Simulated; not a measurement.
`[BH2][GaH][O]C` + H₂O → `C[O][GaH][OH]` + BH₃ at 500 K and 1 bar (formal hydrolysis of a Ga–B bond).

Isolated molecules relaxed with PBE0-D4/def2-TZVP; ΔE leaves out vibrations. CBS: MP2 limit from def2 TZ/QZ plus the TZ coupled-cluster correction, frozen cores. This one scheme is used for every species. For Ga outer-core shells are correlated without core-valence functions, which leaves a few kJ/mol of doubt a bond. Scalar relativity is left out up to krypton. One conformer a species, not always the lowest.

```csv
species,CCSD(T)/CBS energy (Eh),H − E (kJ/mol),S (J/(mol·K))
`[BH2][GaH][O]C`,-2065.53474,223.9,409.3
H₂O,-76.37941,73.2,206.3
`C[O][GaH][OH]`,-2115.38867,205.3,393.0
BH₃,-26.55200,86.8,208.8
```

H − E and S are ideal-gas, rigid-rotor, harmonic terms from PBE0-D4/def2-TZVP, for one conformer and one mirror image of each species. 1 Eh = 2625.50 kJ/mol, R = 8.31446 J/(mol·K).

**Question.** By hand: ΔE, ΔH, ΔS and ΔG.

**Answer.** ΔE = (-2115.38867) + (-26.55200) − (-2065.53474) − (-76.37941) = -0.02652 Eh = -69.6 kJ/mol. Δ(H − E) = 205.3 + 86.8 − 223.9 − 73.2 = -5.0, so ΔH = -74.6 kJ/mol. ΔS = 393.0 + 208.8 − 409.3 − 206.3 = -13.8 J/(mol·K). ΔG = -74.6 − 500 × (-13.8)/1000 = -67.7 kJ/mol.

**Question.** By hand: the equilibrium constant, and the temperature at which ΔG would vanish if ΔH and ΔS stayed fixed.

**Answer.** log₁₀ K = −ΔG/(RT ln 10) = 7.1. ΔG = 0 at ΔH/ΔS = 5406 K, far beyond where these terms or the molecules hold.

The number of gas molecules stays the same, so ΔS is small and ΔH decides. A doubt of 5 kJ/mol in ΔE shifts log₁₀ K by 0.5 here. Other conformers and mirror images would add mixing entropy, several J/(mol·K) or more a flexible species. These are equilibria of isolated gas molecules and say nothing of rates. Largest T1 diagnostic: 0.015 (customary marks: 0.02 for closed shells, 0.045 for open ones).

Wall-clock times of runs on species here (3 to 10 atoms): PBE0-D4/def2-TZVP relaxation (4 runs), 0.8 to 39 s each on 2 to 4 threads, plus one NVIDIA H100 GPU for one of the runs; PBE0-D4/def2-TZVP vibrational analysis (4 runs), 0.8 s to 2.4 min each on 2 to 4 threads, plus one NVIDIA H100 GPU for one of the runs. They ran on AMD EPYC 7R13 or Arm Neoverse V2 (where recorded). Some hosts and some GPUs were shared, so the times are rough. The program was a development build.
